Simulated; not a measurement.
The numbers below are computed, except where a source is named.
Rn+, configuration [Hg] 6p5. Level of theory: scalar-relativistic Kohn-Sham, r2SCAN, spin-polarised, spherical densities, finite nucleus; open shells are filled with parallel spins first (spin-orbit coupling, left out, can overturn this in heavy ions); meta-GGA in the generalised Kohn-Sham scheme; Fermi nuclear charge, rms radius 5.6915 fm (a radial shooting solver on a logarithmic mesh with Libxc functionals).

Unscreened Slater integrals over Kohn-Sham orbitals (hartree). They are taken over the spin-up orbitals.

| integral | value |
|---|---|
| F0(6p,6p) | 0.38629 |
| F2(6p,6p) | 0.21018 |
| F0(6p,6s) | 0.42546 |
| G1(6p,6s) | 0.26431 |
| F0(6p,5d) | 0.47578 |
| F2(6p,5d) | 0.15025 |
| G1(6p,5d) | 0.050464 |
| G3(6p,5d) | 0.045208 |
| F0(6s,6s) | 0.48561 |
| F0(6s,5d) | 0.57628 |
| G2(6s,5d) | 0.10684 |
| F0(5d,5d) | 0.83729 |
| F2(5d,5d) | 0.44154 |
| F4(5d,5d) | 0.29777 |

Derived for the open shells (J is the average intra-shell exchange parameter used in DFT+U). 6p: J = F2/5 = 0.04204 hartree.

Cost: the calculation behind this needed 0.35 s (wall time) on one thread (processor not recorded).
